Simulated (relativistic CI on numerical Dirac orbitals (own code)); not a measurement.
## Electric-dipole lines of Db XLIV

Calculated at this level of theory: Dirac-Coulomb-Breit CI, orbitals from a KLI potential per configuration, model QED (radiative potential, 1s self-energy scaled to tabulated hydrogen-like ionisation energies), unscaled Slater integrals (own radial code, finite nucleus).

Configurations in the expansion (outside the closed core [Kr]): 4d10 4f14 5s2, 4d10 4f14 5s 5p, 4d10 4f14 5s 5d, 4d10 4f14 5s 5f, 4d10 4f14 5s 5g, 4d10 4f14 5p 5d, 4d10 4f13 5s2 5p, 4d10 4f14 5s 6s, 4d10 4f13 5s2 5d, 4d10 4f14 5p 5g, 4d10 4f14 5d 5f, 4d10 4f14 5s 6p, 4d10 4f13 5s2 5f, 4d10 4f14 5s 6d, 4d9 4f14 5s2 5p, 4d10 4f13 5s2 6s, 4d10 4f14 5s 6f, 4d10 4f14 5p2, 4d10 4f13 5p3, 4d10 4f14 5d2, 4d10 4f13 5p 5d2, 4d10 4f14 5f2, 4d10 4f13 5p 5f2, 4d10 4f14 5p 5f, 4d10 4f13 5p2 5f, 4d10 4f14 5g2, 4d10 4f13 5p 5g2, 4d10 4f14 5d 5g, 4d10 4f13 5p 5d 5g. Double excitations out of closed p, d and f shells are left out; levels of such configurations are missing from the list, as are those of other unlisted configurations, and high levels can miss mixing partners. These lack a partner that the ground configuration has and come out too high: 4d10 4f13 5s2 5d, 4d9 4f14 5s2 5p, 4d10 4f13 5s2 6s, 4d10 4f13 5s2 5f.

```csv
λ vac (Å),Lower,Upper,A (s⁻¹),gf,Branching (%)
23.240,4d10 4f13 5s2 5p 3G_3 [13],4d9 4f14 5s2 5p 3F°_2 [130],6.22e+12,2.52e+00,91.5
26.227,4d10 4f14 5s 5p 3P°_2 [5],4d10 4f14 5s 6s 3S_1 [51],4.92e+12,1.52e+00,62.1
26.415,4d10 4f13 5s2 5p 3D_3 [9],4d9 4f14 5s2 5p 3P°_2 [85],5.19e+12,2.71e+00,96.2
26.432,4d10 4f13 5s2 5p 3G_5 [23],4d9 4f14 5s2 5p 3F°_4 [164],4.59e+12,4.32e+00,89.7
26.433,4d10 4f13 5s2 5p 3G_4 [10],4d9 4f14 5s2 5p 3F°_3 [86],4.35e+12,3.19e+00,90.2
36.857,4d10 4f13 5s2 5p 3D_3 [9],4d10 4f13 5s2 5d 3G°_4 [46],1.30e+12,2.38e+00,40.9
36.924,4d10 4f13 5s2 5p 3G_4 [10],4d10 4f13 5s2 5d 3G°_4 [46],1.80e+12,3.30e+00,56.6
37.009,4d10 4f13 5s2 5p 3D_3 [9],4d10 4f13 5s2 5d 3F°_3 [45],2.27e+12,3.26e+00,75.4
37.216,4d10 4f13 5s2 5p 3G_3 [13],4d10 4f13 5s2 5d 3H°_4 [53],3.07e+12,5.73e+00,97.6
37.253,4d10 4f13 5s2 5p 3G_4 [10],4d10 4f13 5s2 5d 3H°_5 [43],3.08e+12,7.04e+00,97.8
37.427,4d10 4f14 5s 5p 3P°_0 [2],4d10 4f14 5s 5d 3D_1 [11],1.99e+12,1.25e+00,64.7
37.514,4d10 4f13 5s2 5p 3D_3 [9],4d10 4f13 5s2 5d 3P°_2 [42],2.67e+12,2.81e+00,97.6
37.552,4d10 4f14 5p2 1D_2 [8],4d10 4f14 5p 5d 3F°_3 [38],2.27e+12,3.36e+00,46.3
37.701,4d10 4f14 5p2 3P_0 [4],4d10 4f14 5p 5d 3D°_1 [18],3.85e+12,2.46e+00,96.1
37.899,4d10 4f14 5s 5p 3P°_1 [3],4d10 4f14 5s 5d 3D_2 [12],2.85e+12,3.06e+00,98.6
38.139,4d10 4f14 5p 5d 3F°_3 [21],4d10 4f14 5d2 1G_4 [89],2.54e+12,4.99e+00,82.8
38.876,4d10 4f14 5p 5d 3D°_1 [18],4d10 4f14 5d2 3F_2 [83],2.89e+12,3.28e+00,50.9
43.967,4d10 4f14 5s 5p 3P°_2 [5],4d10 4f14 5p2 3P_2 [19],1.68e+12,2.44e+00,47.2
44.468,4d10 4f14 5s2 1S_0 [1],4d10 4f14 5s 5p 1P°_1 [6],2.43e+12,2.16e+00,100.0
44.518,4d10 4f14 5s 5d 3D_2 [12],4d10 4f14 5p 5d 3F°_3 [38],2.12e+12,4.41e+00,43.2
45.007,4d10 4f14 5s 5p 3P°_1 [3],4d10 4f14 5p2 1D_2 [8],1.15e+12,1.74e+00,94.6
45.372,4d10 4f14 5s 5f 3F°_4 [33],4d10 4f14 5p 5f 3G_5 [103],1.59e+12,5.38e+00,59.8
45.858,4d10 4f14 5s 5d 3D_3 [15],4d10 4f14 5p 5d 3F°_4 [39],1.84e+12,5.21e+00,99.9
46.082,4d10 4f14 5s 5p 1P°_1 [6],4d10 4f14 5p2 3P_2 [19],1.88e+12,3.00e+00,52.8
57.763,4d10 4f14 5p 5d 3F°_2 [17],4d10 4f14 5p 5f 3G_3 [41],1.12e+12,3.91e+00,91.4
57.862,4d10 4f14 5s 5d 3D_1 [11],4d10 4f14 5s 5f 3F°_2 [31],1.10e+12,2.76e+00,82.9
58.558,4d10 4f13 5s2 5d 3H°_5 [43],4d10 4f13 5s2 5f 3I_6 [109],1.18e+12,7.90e+00,95.8
58.602,4d10 4f14 5s 5d 3D_2 [12],4d10 4f14 5s 5f 3F°_3 [32],7.22e+11,2.60e+00,71.0
58.868,4d10 4f14 5p 5d 3F°_3 [38],4d10 4f14 5p 5f 3G_4 [99],1.59e+12,7.43e+00,49.7
64.120,4d10 4f14 5p 5d 3F°_4 [39],4d10 4f14 5p 5f 3G_5 [103],1.07e+12,7.23e+00,40.2
65.095,4d10 4f14 5s 5d 3D_3 [15],4d10 4f14 5s 5f 3F°_4 [33],8.28e+11,4.74e+00,99.8
65.179,4d10 4f14 5p 5d 3D°_3 [47],4d10 4f14 5p 5f 1G_4 [107],1.88e+12,1.08e+01,56.7
65.745,4d10 4f13 5s2 5d 3H°_6 [57],4d10 4f13 5s2 5f 3I_7 [115],9.21e+11,8.95e+00,99.9
66.039,4d10 4f14 5s 5d 1D_2 [16],4d10 4f14 5s 5f 1F°_3 [34],8.46e+11,3.87e+00,86.9
66.217,4d10 4f14 5p 5d 3P°_2 [20],4d10 4f14 5p 5f 3D_3 [50],8.12e+11,3.74e+00,85.7
66.222,4d10 4f14 5p2 3P_2 [19],4d10 4f14 5p 5d 3D°_3 [47],1.38e+12,6.33e+00,43.7
66.288,4d10 4f14 5p 5f 1G_4 [107],4d10 4f14 5d 5f 1H°_5 [203],2.39e+12,1.74e+01,74.1
66.431,4d10 4f14 5p 5d 3F°_3 [21],4d10 4f14 5p 5f 3G_4 [48],6.90e+11,4.11e+00,91.4
66.842,4d10 4f13 5s2 5p 3G_5 [23],4d10 4f13 5s2 5d 3H°_6 [57],7.83e+11,6.82e+00,100.0
66.845,4d10 4f13 5s2 5p 3G_4 [28],4d10 4f13 5s2 5d 3H°_5 [69],7.82e+11,5.76e+00,99.9
67.436,4d10 4f14 5s 5p 3P°_2 [5],4d10 4f14 5s 5d 3D_3 [15],7.48e+11,3.57e+00,100.0
68.090,4d10 4f14 5p2 3P_1 [7],4d10 4f14 5p 5d 3P°_2 [20],6.38e+11,2.22e+00,79.2
68.494,4d10 4f14 5p2 1D_2 [8],4d10 4f14 5p 5d 3F°_3 [21],5.56e+11,2.74e+00,89.2
68.812,4d10 4f14 5p 5f 3G_5 [103],4d10 4f14 5d 5f 3H°_6 [197],1.51e+12,1.39e+01,71.6
70.081,4d10 4f14 5s 5p 1P°_1 [6],4d10 4f14 5s 5d 1D_2 [16],6.10e+11,2.24e+00,70.2
```

Terms are leading LS components. Brackets give the number of a level in order of energy, since labels repeat. The list gives strong lines, with weight on those to low levels, without lines whose two gauges differ by over a factor of 2.5, among the lowest 400 of 4545 levels, so that lines to higher ones, which can be the strongest, are missing. Levels whose partners in the same complex of configurations lie outside the list can be far off, and so can their lines. Rates are taken at the computed energies, electric ones in the length gauge.

At this charge energies of transitions that change n are usually good to better than 1 %, and those within a shell (Δn = 0) to a few per cent.

LS names give the leading component of a level, which can be under half, so a name can repeat, a term be missing and a line seem to break the LS rules.

The calculation behind this took 8.5 s of wall time on one thread of Intel Xeon Platinum 8375C (Ice Lake). The host was shared with other jobs, which can slow a run.
